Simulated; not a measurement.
Consider the formal exchange of groups at a B–Br bond: `CB(S)Br` + `FCCCl` → `CB(S)CCl` + `FCBr`.

Calculated with an electronic-structure code (gas phase, PBE0-D4/def2-TZVP geometries, no zero-point term in ΔE). CBS: MP2 limit from def2 TZ/QZ plus the TZ coupled-cluster correction, frozen cores. This one scheme is used for every species. DFT in def2-TZVPP. B3LYP here is the variant with VWN-RPA as its local correlation; programs differ in this. For Br outer-core shells are correlated without core-valence functions, which leaves a few kJ/mol of doubt a bond. Scalar relativity is left out up to krypton. One conformer a species, not always the lowest.

| level | ΔE (eV) |
| --- | --- |
| B3LYP | 0.97 |
| HF/def2-TZVPP | 1.16 |

(1) What does CCSD(T)/CBS give? (Best estimate.)

Largest T1 diagnostic among the species: 0.012.

Results:

(1) The calculation gave: +1.05 eV. The listed levels differ from it by -0.08, 0.11 eV.

From PBE to PBE0 (25 % exact exchange), in def2-TZVPP and without D4, ΔE moves by +0.07 eV. In def2-TZVPP, CCSD(T) changes the Hartree–Fock value by −0.13 eV (the triples alone add −0.02 eV) and MP2 changes it by −0.09 eV.

CCSD(T)/CBS has its own doubt, a few kJ/mol and more with outer-core shells, so smaller differences from it don't rank the levels.

Wall times of runs on species here (5 to 11 atoms): PBE0-D4/def2-TZVPP single point (4 runs), 0.85 to 10 s each on 2 to 4 threads; PBE0-D4/def2-TZVP vibrational analysis (2 runs), 14 to 71 s each on 2 threads, plus one NVIDIA H100 GPU for one of the runs. They ran on AMD EPYC 7571 or AMD EPYC 7R13 (where recorded). Some hosts and some GPUs were shared with other jobs. The program was a development build.
